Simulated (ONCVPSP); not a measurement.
# Transferability test, ONCV potential for Ac (Z = 89)

```json
{"Element": "Ac", "Generator": "ONCVPSP 4.0.1", "Type": "optimised norm-conserving Vanderbilt (ONCV)", "Functional": "LDA (Perdew-Wang 92)", "Relativity": "scalar-relativistic", "Frozen core": "[Xe] 4f14 5d10", "Valence charge": "11", "Reference configuration": "6s2 6p6 6d1 7s1.75 (charge +0.25)", "Partial waves": "6s+7s: rc 2.90 bohr, ncon 4, nbas 7, qcut 4.3 1/bohr, 3 projectors, debl 1.1 Ha; 6p: rc 2.00 bohr, ncon 4, nbas 8, qcut 4.7 1/bohr, 3 projectors, debl 1 Ha; 6d: rc 3.95 bohr, ncon 4, nbas 9, qcut 3.9 1/bohr, 2 projectors, debl 1.3 Ha; f scattering state at 0.08 Ha: rc 4.35 bohr, ncon 4, nbas 8, qcut 2.5 1/bohr, 3 projectors, debl 1.8 Ha", "Local potential": "polynomial inside 1.95 bohr (lpopt 2, dvloc0 0 Ha)", "Core correction": "polynomial model core, fcfact 0.2"}
```

In the f channel the program set the typed energies aside and used -0.053, 1.747, 3.547 Ha.

Energies are relative to the spin-unpolarised reference configuration 6s2 6p6 6d1 7s1.75; without spin polarisation the order of configurations can differ from experiment.

| valence configuration | charge | ΔE all-electron (eV) | error AE − PS (meV) |
| --- | --- | --- | --- |
| 6s2 6p6 6d1 7s2 | 0 | -1.164 | +0.3 |
| 6s2 6p6 6d1 7s1 | +1 | 5.289 | -2.4 |

(1) What are ΔE and the potential's error for 6s2 6p6 6d1 7s0?

(2) What are ΔE and the potential's error for 6s2 6p6 6d0 7s2 7p1?

Levels in the configuration 6s2 6p6 6d0 7s2 7p1:

| level | all-electron (eV) | pseudo (eV) |
| --- | --- | --- |
| 6s | -43.166 | -43.119 |
| 6p | -22.444 | -22.446 |
| 7s | -5.215 | -5.212 |
| 7p | -1.996 | -1.996 |

Answers

(1) ΔE = 16.811 eV all-electron; the error (AE − PS) is -13 meV.

(2) ΔE = 0.325 eV all-electron; the error (AE − PS) is -0.7 meV.

Run time: the ONCVPSP run behind this took 12 s on one thread (processor not recorded). Launch command: `oncvpsp.x < Ac.dat > Ac.out`.
